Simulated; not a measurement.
Valence configurations of the mendelevium ion Md2+ (all share [Rn]). Method: scalar-relativistic Kohn-Sham, r2SCAN, spin-polarised, spherical densities, finite nucleus; open shells are filled with parallel spins first (spin-orbit coupling, left out, can overturn this in heavy ions); meta-GGA in the generalised Kohn-Sham scheme; Fermi nuclear charge, rms radius 5.89 fm (estimated from 0.836 A^(1/3) + 0.57 fm); computed with a radial shooting solver on a logarithmic mesh with Libxc functionals. Energies are relative to 5f13; eigenvalues in eV for spin up.

valence	E (eV)	moment (Bohr magnetons)	e(5f)	e(6d)	e(7p)	e(7s)
5f13	0.000	1	-20.686	-	-	-
5f12.5 7s0.5	2.744	2	-24.152	-	-	-16.829
5f12.5 6d0.5	3.978	2	-23.337	-13.659	-	-
5f12.5 7p0.5	5.673	2	-25.024	-	-11.379	-
5f12 7s1	6.183	3	-27.687	-	-	-18.311
5f12 6d1	8.471	3	-25.984	-14.712	-	-
5f11 7s2	17.521	3	-35.145	-	-	-19.713
5f11 6d2	19.148	5	-31.288	-16.629	-	-
5f10.5 6d0.5 7s2	24.910	4	-37.978	-19.476	-	-20.315

NIST lists [Rn] 5f13 as the ground configuration; this level of theory agrees among the configurations tried. The energies are those of spherical high-spin densities, not of single terms.

Timing: 9 timed runs behind this took 0.33 to 0.39 s of wall time each (median 0.34 s), on one thread (processor not recorded).
